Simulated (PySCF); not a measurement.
## Structure revision by computed shifts

A compound C7H14O2 gives the data below (simulated from a calculation) and was assigned the structure `CC(=O)[C@H](C)OC(C)C`.

¹³C{¹H} NMR (computed): δ 185.6 (C), 53.8 (CH3), 45.9 (C), 37.7 (CH2), 27.2 (CH3, 2C), 12.5 (CH3).

¹H NMR (500 MHz, computed): δ 3.86 (s, 3H), 1.59 (q, 2H), 1.18 (s, 6H), 0.86 (t, 3H).

[PySCF: σ from GIAO-PBE0/pcSseg-1; GFN2-xTB structure; one averaged value for each set of equivalent atoms; no solvent; non-relativistic; one computed conformer]

References, each an isolated molecule treated in the same way: ¹H (σref 31.72) and ¹³C (σref 186.93) against TMS.

Q: Compare with the shifts computed for the proposed structure, pairing carbons in order of shift.

A: Atoms are numbered as in `[CH3:1][C:2](=[O:3])[C@H:4]([CH3:5])[O:6][CH:7]([CH3:8])[CH3:9]`. Hydrogens are named by the atom that carries them.

```tsv
atom	computed for proposal	given list	difference
C2	218.3	185.6	+32.7
C4	83.4	53.8	+29.6
C7	72.9	45.9	+27.0
C1	27.3	37.7	-10.4
C8	26.2	27.2	-1.0
C9	22.7	27.2	-4.5
C5	20.7	12.5	+8.2
```

The rms difference is 20.3 ppm and the largest +32.7 ppm at C2 (ketone carbonyl carbon). The proposal also would give 7 carbon signals, not 6. The carbon types in order of shift don't match either: C, CH, CH, CH3, CH3, CH3, CH3 for the proposal against C, CH3, C, CH2, CH3, CH3, CH3 in the data. The proposal doesn't fit.

Q: Which isomer fits?

A: `CCC(C)(C)C(=O)OC`.

- Carbon types of the structure: 2 × C, 1 × CH2, 4 × CH3, which accounts for all hydrogens.
- δC 185.6: ester carbonyl carbon; lone-pair donation from the attached heteroatom keeps it upfield of a ketone carbonyl.
- δC 53.8: methyl carbon bonded to O; deshielded by the electronegative neighbour.
- δC 37.7: sp3 CH2; aliphatic region, no heteroatom directly attached.
- δH 3.86: hydrogen on a methyl carbon bonded to O; its carbon carries O, an electronegative neighbour.

Other isomers checked: COC(C)(OC)C1CC1 (rms 33.0 ppm); CO[C@H]1CC[C@H](O)CC1 (rms 41.4 ppm).

This is the structure that produced the data.

Shifts are as computed. Against solution values, carbons near 30 ppm lie about +3 ppm off and those near 130 ppm about +5 ppm. Of 1211 compounds with measured shifts, 218 miss one by over three times the rms of a fit or turn the order of signals round; such compounds aren't used in these exercises. Multiplicities follow the n + 1 count of equivalent neighbours, as no J values were calculated; m marks all less simple cases, F and P coupling included.

Cost: 4 timed runs behind this (PBE0/pcSseg-1 NMR shielding; inputs of 23 atoms) took 48 to 62 s of wall time each, on one thread (processor not recorded).
